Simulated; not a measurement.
Reactions of AlClFHS (`[F][Al]([SH])[Cl]`).

Gas-phase electronic energies from the program, PBE0-D4/def2-TZVP geometries. CCSD(T)/CBS is the MP2 limit (def2-TZVPP, def2-QZVPP) plus CCSD(T) − MP2 in def2-TZVPP, frozen cores. This one scheme is used for every species. One conformer a species, not always the lowest.

```json
{"reaction": "`[F][Al]([SH])[Cl]` + CH₃SH → `C[S][Al]([F])[Cl]` + H₂S", "CCSD(T)/CBS(def2) (eV)": "0.06"}
{"reaction": "`[F][Al]([SH])[Cl]` + HCl → `[F][Al]([Cl])[Cl]` + H₂S", "CCSD(T)/CBS(def2) (eV)": "-0.44"}
{"reaction": "`[F][Al]([SH])[Cl]` + NH₃ → `[NH2][Al]([F])[SH]` + HCl", "CCSD(T)/CBS(def2) (eV)": "0.71"}
{"reaction": "`[F][Al]([SH])[Cl]` + `C#C` → `C#[C][Al]([F])[Cl]` + H₂S", "CCSD(T)/CBS(def2) (eV)": "?"}
{"reaction": "`[F][Al]([SH])[Cl]` + H₂O → `[OH][Al]([F])[SH]` + HCl", "CCSD(T)/CBS(def2) (eV)": "?"}
{"reaction": "`[F][Al]([SH])[Cl]` + SiH₄ → `[F][Al]([SiH3])[SH]` + HCl", "CCSD(T)/CBS(def2) (eV)": "1.55"}
```

Question: Fill in the missing values. (Estimate.)

Answer: the program gave: `[F][Al]([SH])[Cl]` + `C#C` → `C#[C][Al]([F])[Cl]` + H₂S: +0.52 eV; `[F][Al]([SH])[Cl]` + H₂O → `[OH][Al]([F])[SH]` + HCl: +0.29 eV.

Largest T1 diagnostic: 0.013, for `[F][Al]([SiH3])[SH]`.

Wall-clock times of runs on species here (2 to 8 atoms): PBE0-D4/def2-TZVPP single point (14 runs), 0.2 to 15 s each; MP2/def2-QZVPP single point (6 runs), 8 to 30 s each. They ran on 2 to 4 threads of various AMD EPYC and Intel Xeon processors (where recorded). Some hosts were shared with other jobs. The program was a development build.
